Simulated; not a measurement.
The rhodium ion Rh2+, 43 electrons, occupied as [Ar] 3d10 4s2 4p5.5 4d7 5d0.5 (fractional occupations, a model configuration).

Method: scalar-relativistic Kohn-Sham, PBEsol, spin-unpolarised, spherical densities, finite nucleus; Fermi nuclear charge, rms radius 4.4945 fm; computed with a radial shooting solver on a logarithmic mesh with Libxc functionals.

Energy parts (hartree):
total: -4779.44111
kinetic: 4949.38266
electron-nucleus: -11498.36227
Hartree: 1904.74841
exchange-correlation: -135.20992

Orbitals (lengths in bohr, moments of r in powers of bohr; r(90%) holds 90 % of the orbital's charge):
orbital  occ.  eigenvalue (hartree)  r(90%)
1s          2             -847.1492  0.0585
2s          2             -123.6744   0.219
2p          6             -110.9670   0.201
3s          2             -22.90300   0.576
3p          6             -18.72501   0.589
3d         10             -12.03765   0.588
4s          2              -3.98318    1.41
4p        5.5              -2.79358    1.58
4d          7              -1.09754    2.18
4f          0              -0.19264    8.90
5s          0              -0.80101    3.75
5p          0              -0.56857    4.60
5d        0.5              -0.30776    6.96

The highest occupied level is 5d at -8.374 eV. The configuration is held as typed, so some empty levels lie below it. The density falls to 0.001 e/bohr^3 at r = 3.71 bohr.

The calculation behind this took 0.17 s (wall time) on one thread of Arm Neoverse N1. The host was shared with other jobs.
